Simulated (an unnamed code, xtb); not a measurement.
# Relative energy of two isomers of C3HF2NSe

Structure a is `Fc1c[se]c(F)n1`, a singlet and structure b is `Fc1cc(F)[se]n1`, a singlet. Both are isolated molecules in the gas phase, relaxed with B3LYP/def2-SVP.

Energies in hartree; the thermal terms are from GFN2-xTB frequencies at re-optimised GFN2-xTB minima (ideal gas, soft modes damped towards free rotors, one conformer each, 298.15 K, 1 atm) and include the zero-point energy:

```
                               a            b
E, CCSD(T)/def2-SVP  −2767.909336  −2767.897846
    E, MP2/def2-SVP  −2767.856752  −2767.844964
  E, MP2/def2-TZVPP  −2768.882952  −2768.875972
  zero-point energy      0.036454      0.036460
       H(298 K) − E      0.043436      0.043442
       G(298 K) − E      0.005316      0.005325
```

Q: Correct the CCSD(T) difference for the basis set by the MP2 change, then work out ΔE, ΔE₀, ΔH and ΔG for a → b in kJ/mol (1 Eh = 2625.50 kJ/mol) and the equilibrium ratio [b]/[a].

A: 1. Differences b − a: CCSD(T) +0.011490, MP2 in the small set +0.011788, MP2 in the large set +0.006980 Eh.
2. ΔE = +0.011490 + (+0.006980 − (+0.011788)) = +0.006682 Eh = +17.54 kJ/mol.
3. ΔE₀ = ΔE + ΔZPE = +0.006682 + (+0.000006) Eh = +17.56 kJ/mol.
4. ΔH = ΔE + (+0.000006) Eh = +17.56 kJ/mol.
5. ΔG = ΔE + (+0.000009) Eh = +17.57 kJ/mol, so ΔS = (ΔH − ΔG)/T = 0.0 J/(mol K).
6. kT = 0.9442 mEh, so K = [b]/[a] = exp(−ΔG/kT) = exp(−7.09) ≈ 8.4 × 10^−4.

Structure a is favoured at this temperature. An error of 4 kJ/mol in ΔG would change K by a factor of 5. The basis-set step is large, which makes the value less sure. Mirror images and further conformers aren't counted.

As drawn, b has 1 C∷C, 1 N∷Se in place of 1 C∷Se, 1 C∷N (∷ is an aromatic bond).

Other levels gave ΔE = +2.8 (GFN2-xTB); +22.5 (HF/STO-3G, GFN2-xTB geometries); +32.7 (r2SCAN-D4/def2-SVP, GFN2-xTB geometries); +27.2 (B3LYP/def2-SVP); +33.7 (HF/def2-SVP); +31.0 (MP2/def2-SVP); +30.2 (CCSD(T)/def2-SVP) kJ/mol. The correlated steps freeze 15 core orbitals; the filled d shell of Se is correlated, in a basis made for valence electrons. Programs: unnamed code, xtb 6.7.1.

Wall-clock times with 8 atoms in the input: unnamed code (10 runs), 0.47 to 35 s each. They ran on 2 threads of Intel Xeon at 2.7 GHz. The times give a sense of scale. The hosts were shared with other jobs. The unnamed code was a development build.
